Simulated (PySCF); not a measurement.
PySCF input for In(F)2(Cl)(NH3) (ClF2H3InN), SMILES N.[F][In]([F])[Cl] (of its parts, which are bonded in the computed structure), neutral, multiplicity 1, PBE-D3(BJ)/def2-SVP. The structure is a stationary point at PBE-D3(BJ)/def2-SVP. The structure was generated by enumeration; whether it is a known compound was not checked. The def2 effective core potentials stand for the cores of In; spin–orbit coupling is left out.

```python
import numpy as np
from pyscf import gto, scf, dft, df
from pyscf.hessian import thermo

mol = gto.M(
    atom='''
    In    0.20502901   -0.14694427   -0.00000001
    F     0.73258762   -1.04239857    1.68711327
    F     0.73258742   -1.04239859   -1.68711335
    Cl   -0.18107783    2.18082078    0.00000001
    N    -1.92024837   -1.06219613    0.00000011
    H    -2.67612424   -0.36417340    0.00000016
    H    -2.01840557   -1.65548160   -0.83591300
    H    -2.01840547   -1.65548158    0.83591325
    ''',
    basis='def2-SVP',
    ecp={'In': 'def2-svp'},
    charge=0,
    spin=0,
    max_memory=1600,
    verbose=3,
)
mf = dft.RKS(mol, xc='pbe').density_fit(auxbasis='def2-universal-jkfit')
mf.disp = 'd3bj'
mf.grids.level = 3
mf.conv_tol = 1e-11
mf.max_cycle = 100
mf.kernel()

# [left out here: the lines that compute and print the analytic Hessian (its translational invariance restored by hand, since the grid's response is missing), thermochemistry and intensities]
```

Log of the run:

```
converged SCF energy = -905.924428846975

WARN: DFTD3 does not support analytical Hessian, using finite difference


WARN: Mole.unit (angstrom) is changed to Bohr

Mode                                 0                   1                   2
Irrep
Freq [cm^-1]                       47.0264             54.8948             96.6264
Reduced mass [au]                   4.1454              3.9885             19.9106
Force const [Dyne/A]                0.0054              0.0071              0.1095
Char temp [K]                      67.6605             78.9814            139.0239
Normal mode                   x     y     z       x     y     z       x     y     z
       0  In                 0.00 -0.00  0.03    0.02 -0.02  0.00   -0.00 -0.00 -0.04
       1   F                 0.10  0.03  0.00    0.04  0.00  0.00   -0.00  0.11  0.03
       2   F                -0.10 -0.03  0.00    0.04  0.00 -0.00    0.00 -0.11  0.03
       3  Cl                 0.00  0.00 -0.01   -0.07 -0.03  0.00    0.00  0.00  0.10
       4   N                 0.00 -0.00 -0.15   -0.06  0.16 -0.00   -0.00 -0.00 -0.01
       5   H                -0.00 -0.00 -0.23    0.06  0.29 -0.00   -0.00 -0.00 -0.07
       6   H                 0.15  0.06 -0.21   -0.17  0.18  0.00    0.01 -0.06  0.03
       7   H                -0.15 -0.06 -0.21   -0.17  0.18 -0.00   -0.01  0.06  0.03
Mode                                 3                   4                   5
Irrep
Freq [cm^-1]                      118.3049            133.0367            155.4686
Reduced mass [au]                  19.2676             20.1438              1.0293
Force const [Dyne/A]                0.1589              0.2101              0.0147
Char temp [K]                     170.2144            191.4102            223.6846
Normal mode                   x     y     z       x     y     z       x     y     z
       0  In                 0.00 -0.03 -0.00   -0.05 -0.01  0.00    0.00 -0.00 -0.00
       1   F                -0.03  0.12  0.09    0.12  0.04 -0.03   -0.00  0.02  0.01
       2   F                -0.03  0.12 -0.09    0.12  0.04  0.03    0.00 -0.02  0.01
       3  Cl                 0.02 -0.02 -0.00    0.05  0.00 -0.00   -0.00 -0.00  0.00
       4   N                -0.00 -0.01  0.00   -0.05 -0.01 -0.00    0.00  0.00 -0.01
       5   H                 0.03  0.03  0.00   -0.03  0.01  0.00    0.00  0.00  0.56
       6   H                -0.04 -0.01 -0.00   -0.07 -0.01  0.00   -0.22  0.44 -0.29
       7   H                -0.04 -0.01  0.00   -0.07 -0.01 -0.00    0.22 -0.44 -0.29
Mode                                 6                   7                   8
Irrep
Freq [cm^-1]                      336.7178            352.8937            557.3485
Reduced mass [au]                   4.5030             34.8152              1.7106
Force const [Dyne/A]                0.3008              2.5545              0.3131
Char temp [K]                     484.4620            507.7354            801.9004
Normal mode                   x     y     z       x     y     z       x     y     z
       0  In                -0.03 -0.01  0.00    0.00 -0.04 -0.00   -0.01  0.01 -0.00
       1   F                 0.00 -0.00  0.00    0.01 -0.01  0.02    0.03 -0.03  0.08
       2   F                 0.00 -0.00 -0.00    0.01 -0.01 -0.02    0.03 -0.03 -0.08
       3  Cl                 0.00 -0.02  0.00   -0.02  0.15  0.00   -0.00 -0.00  0.00
       4   N                 0.20  0.09 -0.00    0.02 -0.00  0.00   -0.04  0.07  0.00
       5   H                 0.21  0.10 -0.00    0.05  0.03  0.00   -0.46 -0.38 -0.00
       6   H                 0.22  0.09 -0.01   -0.01  0.00 -0.00    0.32 -0.01  0.01
       7   H                 0.22  0.09  0.01   -0.01  0.00  0.00    0.32 -0.01 -0.01
Mode                                 9                  10                  11
Irrep
Freq [cm^-1]                      559.3969            573.0253            597.0510
Reduced mass [au]                   1.4382              3.3234              5.7202
Force const [Dyne/A]                0.2652              0.6430              1.2014
Char temp [K]                     804.8476            824.4558            859.0234
Normal mode                   x     y     z       x     y     z       x     y     z
       0  In                 0.00 -0.00  0.01    0.01 -0.03  0.00    0.00 -0.00 -0.04
       1   F                -0.03  0.03 -0.05   -0.03  0.06 -0.10    0.03 -0.06  0.11
       2   F                 0.03 -0.03 -0.05   -0.03  0.06  0.10   -0.03  0.06  0.11
       3  Cl                -0.00  0.00  0.00   -0.00  0.01 -0.00   -0.00  0.00  0.00
       4   N                 0.00  0.00  0.10   -0.02  0.05 -0.00    0.00  0.00  0.04
       5   H                -0.00 -0.00 -0.18   -0.30 -0.26  0.00   -0.00 -0.00 -0.09
       6   H                 0.48  0.26 -0.15    0.23 -0.01  0.01    0.21  0.12 -0.07
       7   H                -0.48 -0.26 -0.15    0.23 -0.01 -0.01   -0.21 -0.12 -0.07
Mode                                12                  13                  14
Irrep
Freq [cm^-1]                     1104.9721           1565.0081           1572.4260
Reduced mass [au]                   1.2065              1.0583              1.0592
Force const [Dyne/A]                0.8679              1.5272              1.5430
Char temp [K]                    1589.8089           2251.6982           2262.3709
Normal mode                   x     y     z       x     y     z       x     y     z
       0  In                 0.00 -0.00  0.00    0.00 -0.00 -0.00    0.00 -0.00  0.00
       1   F                 0.00  0.00 -0.00   -0.00 -0.00 -0.00    0.00 -0.00 -0.00
       2   F                 0.00  0.00  0.00    0.00  0.00 -0.00    0.00 -0.00  0.00
       3  Cl                 0.00 -0.00 -0.00   -0.00 -0.00 -0.00   -0.00 -0.00 -0.00
       4   N                -0.10 -0.05  0.00    0.00 -0.00 -0.06    0.03 -0.05  0.00
       5   H                 0.34  0.39  0.00   -0.00 -0.00  0.73   -0.17 -0.25 -0.00
       6   H                 0.48  0.14 -0.17    0.37 -0.24  0.08   -0.12  0.52 -0.38
       7   H                 0.48  0.14  0.17   -0.37  0.24  0.08   -0.12  0.52  0.38
Mode                                15                  16                  17
Irrep
Freq [cm^-1]                     3382.4905           3513.5006           3520.8381
Reduced mass [au]                   1.0268              1.0926              1.0928
Force const [Dyne/A]                6.9215              7.9465              7.9813
Char temp [K]                    4866.6507           5055.1451           5065.7021
Normal mode                   x     y     z       x     y     z       x     y     z
       0  In                 0.00  0.00  0.00    0.00  0.00 -0.00   -0.00 -0.00 -0.00
       1   F                -0.00  0.00 -0.00    0.00  0.00 -0.00   -0.00 -0.00  0.00
       2   F                -0.00  0.00  0.00   -0.00 -0.00 -0.00   -0.00 -0.00 -0.00
       3  Cl                -0.00 -0.00 -0.00   -0.00  0.00 -0.00    0.00 -0.00  0.00
       4   N                 0.03  0.02  0.00   -0.00 -0.00 -0.08    0.04 -0.07  0.00
       5   H                -0.38  0.39  0.00   -0.00  0.00 -0.01   -0.58  0.54  0.00
       6   H                -0.03 -0.33 -0.48    0.06  0.39  0.54    0.04  0.20  0.31
       7   H                -0.03 -0.33  0.48   -0.06 -0.39  0.54    0.04  0.20 -0.31
temperature 298.1500 [K]
pressure 101325.00 [Pa]
Rotational constants [GHz] 2.50620 1.54718 1.46864
Symmetry number 1
Zero-point energy (ZPE) 0.04156 [Eh]   109105.566 [J/mol]
                           tot       elec      trans        rot        vib
Entropy [J/mol/K]       403.674      0.000    175.151    118.931    109.593
Cv [J/mol/K]            106.917      0.000     12.472     12.472     81.974
Cp [J/mol/K]            115.232      0.000     20.786     12.472     81.974
Internal energy [J/mol]                      3718.434   3718.434 124559.590
Internal energy [Eh]   -905.87415  -905.92443
Enthalpy [J/mol]                             6197.391   3718.434 124559.590
Enthalpy [Eh]          -905.87321
Gibbs free energy [J/mol]                  -46023.801 -31740.700  91884.371
Gibbs free energy [Eh] -905.91905
mode   freq/cm-1   IR/(km/mol)
   1       47.03         3.261
   2       54.89         3.803
   3       96.63         9.024
   4      118.30        23.073
   5      133.04        47.299
   6      155.47         0.189
   7      336.72         6.068
   8      352.89        25.176
   9      557.35         5.471
  10      559.40         5.549
  11      573.03        81.464
  12      597.05        87.961
  13     1104.97       146.813
  14     1565.01        24.739
  15     1572.43        23.592
  16     3382.49        22.397
  17     3513.50        58.913
  18     3520.84        53.368
max |gradient| / (hartree/bohr): 0.0001027383702934636
APT charges: [ 1.6532 -0.6149 -0.6149 -0.5217 -0.5048  0.1981  0.2026  0.2026]
```

Self-consistency was reached.

Cost: very roughly 60 core-seconds.
